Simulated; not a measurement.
Ag V, 43 electrons, occupied as [Kr] 4d7.

Calculated with a radial shooting solver on a logarithmic mesh with Libxc functionals: scalar-relativistic Kohn-Sham, exchange-only PBE, spin-polarised, spherical densities, finite nucleus; open shells are filled with parallel spins first (spin-orbit coupling, left out, can overturn this in heavy ions); Fermi nuclear charge, rms radius 4.5454 fm.

Energy parts (eV):
total: -144475.098
kinetic: 150155.183
electron-nucleus: -346898.975
Hartree: 56212.048
exchange: -3943.354

Orbitals (lengths in bohr, moments of r in powers of bohr):
orbital  occ.  eigenvalue (eV)     <r^2>
1s up       1        -25387.22  0.001308
1s down     1        -25387.22  0.001308
2s up       1        -3786.964   0.02146
2s down     1        -3786.287   0.02146
2p up       3        -3402.824   0.01691
2p down     3        -3402.311   0.01691
3s up       1        -740.2302    0.1554
3s down     1        -739.8811    0.1553
3p up       3        -614.1288    0.1569
3p down     3        -613.7276    0.1568
3d up       5        -415.3644    0.1424
3d down     5        -414.7411    0.1422
4s up       1        -151.0891    0.9179
4s down     1        -148.1923    0.9153
4p up       3        -113.9568     1.089
4p down     3        -110.9797     1.089
4d up       5         -59.8604     1.687
4d down     2         -56.9715     1.724

The highest occupied level is 4d down at -56.972 eV. The electron density at the nucleus is 1.494e+05 e/bohr^3 (large components only). The density falls to 0.001 e/bohr^3 at r = 2.91 bohr. For comparison, the ionisation energy in NIST's Atomic Spectra Database is 65 eV (theoretical). In exact Kohn-Sham theory the highest level is minus the ionisation energy, but local and semilocal functionals leave it too shallow, through self-interaction and a potential that decays too fast; potentials with the right tail come closer. Spin moment in Bohr magnetons: 3. Summed over all electrons, <r^2> = 23.07 bohr^2, which gives a Langevin (diamagnetic) susceptibility term of -18.3 x 10^-6 cm^3/mol. The spin density at the nucleus is -3.140 e/bohr^3 (1s -0.069, 2s -1.425, 3s 0.433, 4s -2.079).

Cost: the run behind this needed 0.17 s on one thread (processor not recorded).
